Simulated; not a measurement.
The numbers below are computed, except where a source is named.
All-electron atom: Gd IV in [Xe] 4f7. Code: a radial shooting solver on a logarithmic mesh with Libxc functionals. Model: scalar-relativistic Kohn-Sham, BLYP, spin-polarised, spherical densities, finite nucleus; open shells are filled with parallel spins first (spin-orbit coupling, left out, can overturn this in heavy ions); Fermi nuclear charge, rms radius 5.1569 fm.

Unscreened Slater integrals over Kohn-Sham orbitals (cm^-1). They are taken over the spin-up orbitals.

F0(4f,4f): 242660
F2(4f,4f): 114420
F4(4f,4f): 71596
F6(4f,4f): 51452
F0(4f,5p): 155480
F2(4f,5p): 54437
G2(4f,5p): 28534
G4(4f,5p): 22069
F0(4f,5s): 173690
G3(4f,5s): 33203
F0(4f,4d): 271370
F2(4f,4d): 129440
F4(4f,4d): 82474
G1(4f,4d): 152240
G3(4f,4d): 95489
G5(4f,4d): 67482
F0(5p,5p): 130010
F2(5p,5p): 70194
F0(5p,5s): 138710
G1(5p,5s): 92947
F0(5p,4d): 162670
F2(5p,4d): 45777
G1(5p,4d): 12714
G3(5p,4d): 12423
F0(5s,5s): 149980
F0(5s,4d): 183640
G2(5s,4d): 19482
F0(4d,4d): 310790
F2(4d,4d): 157980
F4(4d,4d): 105700

Derived for the open shells (J is the average intra-shell exchange parameter used in DFT+U). 4f: F4/F2 = 0.626, F6/F2 = 0.450, J = (286 F2 + 195 F4 + 250 F6)/6435 = 9254 cm^-1.

Cost: the run behind this took 0.26 s of wall time on one thread (processor not recorded).
